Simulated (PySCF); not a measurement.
Cartesian coordinates in Å; atom numbers follow the order of the lines, from 1:
```xyz
18

Hf    0.179    0.066    0.477
C     1.245   -1.536   -0.601
C     1.391    0.520    2.259
C     0.209    1.890   -0.766
S    -2.090   -0.610    1.195
Si   -2.651   -0.808   -0.849
H     1.373   -1.306   -1.674
H     2.255   -1.659   -0.165
H     0.736   -2.514   -0.530
H     2.336    1.032    2.004
H     1.655   -0.397    2.818
H     0.839    1.180    2.955
H    -0.736    2.460   -0.711
H     0.401    1.671   -1.832
H     1.017    2.559   -0.412
H    -3.717    0.160   -1.238
H    -1.425   -0.492   -1.671
H    -3.075   -2.198   -1.182
```

All values are calculated (PySCF): PBE0-D3(BJ)/def2-SVP geometry, NMR shieldings at PBE0/pcSseg-1 (def2-TZVP on Hf)/GIAO. scalar relativity only through the core potential, in vacuum, one averaged value for each set of equivalent atoms, a single conformation.

Referencing at the same level of theory: 13C, 1H, 29Si against TMS; 33S vs CS2.

| atoms | nucleus | count | δ (ppm) |
| --- | --- | --- | --- |
| H7/H8/H9/H10/H11/H12/H13/H14/H15 | 1H | 9 | 0.92 |
| S5 | 33S | 1 | -26 |
| Si6 | 29Si | 1 | -72.1 |
| H16/H17/H18 | 1H | 3 | ? |
| C2/C3/C4 | 13C | 3 | ? |

Question: Fill in the missing shifts.

Answer: 
- C2/C3/C4: 40.1 ppm, carbon bonded to Hf, 3 H
- H16/H17/H18: 4.91 ppm, hydrogen on a silicon bonded to S

Hf is described by an effective core potential, so it has no shielding of its own here; spin–orbit effects on the atoms bonded to it, which can be large, are absent, and the values of these neighbours are rough. Shifts are as computed, not scaled to solution data. Of 1211 compounds with measured shifts, 218 miss one by over three times the rms of a fit or turn the order of signals round; such compounds aren't used in these exercises.

Time and hardware: the PBE0/pcSseg-1 Hf:def2-TZVP NMR shielding run behind this (18 atoms in its input) took 66 s (wall time) on one thread of Intel Xeon Platinum 8259CL, with a peak memory of 1.2 GiB. The host was shared, so the time is rough.
